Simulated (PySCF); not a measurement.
Predicted microwave data (PBE0-D3(BJ)/def2-SVP geometry optimisation, gas phase in PySCF) for one isomer of C8H18Si:

```
Rotational constants : A = 1159, B = 1031, C = 921.3 MHz
Dipole components    : |μa| = 0.03 D, |μb| = 0.15 D, |μc| = 0.07 D
Inertial defect      : -377.48 u·Å²
κ                    : -0.08
```

Question: Which structure is it? (One computed conformer of each.)
A. `[CH3:1][CH2:2][C@@H:3]([CH3:4])[C@H:5]1[CH2:6][CH2:7][C@H:8]1[SiH3:9]` with C1–C2–C3–C4 61°, C2–C3–C5–C6 58°, C3–C5–C6–C7 144°, C5–C6–C7–C8 -19°, C6–C7–C8–Si9 -100°, C3–C5–C8–C7 -144°
B. `[CH3:1][CH2:2][CH2:3][C@H:4]1[CH2:5][CH2:6][CH2:7][CH2:8][SiH2:9]1` with C1–C2–C3–C4 -177°, C2–C3–C4–C5 175°, C3–C4–C5–C6 -178°, C4–C5–C6–C7 -67°, C5–C6–C7–C8 65°, C6–C7–C8–Si9 -54°
C. SiEt3(vinyl) (`C=C[Si](CC)(CC)CC`)

Answer: C. It is C=C[Si](CC)(CC)CC, an asymmetric top, point group C1. The candidates at the same level (rigid rotor, commonest isotopes):

```json
{"SMILES": "C=C[Si](CC)(CC)CC", "A (MHz)": "1159", "B (MHz)": "1031", "C (MHz)": "921.3", "μa (D)": "0.03", "μb (D)": "0.15", "μc (D)": "0.07", "Δ (u·Å²)": "-377.48", "point group": "C1", "rotor": "asymmetric top"}
{"SMILES": "CC[C@@H](C)[C@H]1CC[C@H]1[SiH3]", "A (MHz)": "2007", "B (MHz)": "832.1", "C (MHz)": "700.6", "μa (D)": "0.51", "μb (D)": "0.70", "μc (D)": "0.53", "Δ (u·Å²)": "-137.85", "point group": "C1", "rotor": "asymmetric top"}
{"SMILES": "CCC[C@H]1CCCC[SiH2]1", "A (MHz)": "2771", "B (MHz)": "703.8", "C (MHz)": "593.6", "μa (D)": "0.35", "μb (D)": "0.58", "μc (D)": "0.35", "Δ (u·Å²)": "-49.00", "point group": "C1", "rotor": "asymmetric top"}
```

`CC[C@@H](C)[C@H]1CC[C@H]1[SiH3]` has A 73 % too high; `CCC[C@H]1CCCC[SiH2]1` has A 139 % too high. No structure here is proved a minimum.

Timing: 3 timed runs behind this (PBE0-D3(BJ)/def2-SVP geometry optimisation; inputs of 27 atoms) needed 5.5 to 14 min of wall time each, on one thread of Intel Xeon at 2.5 GHz (where recorded). Some hosts were shared with other jobs.
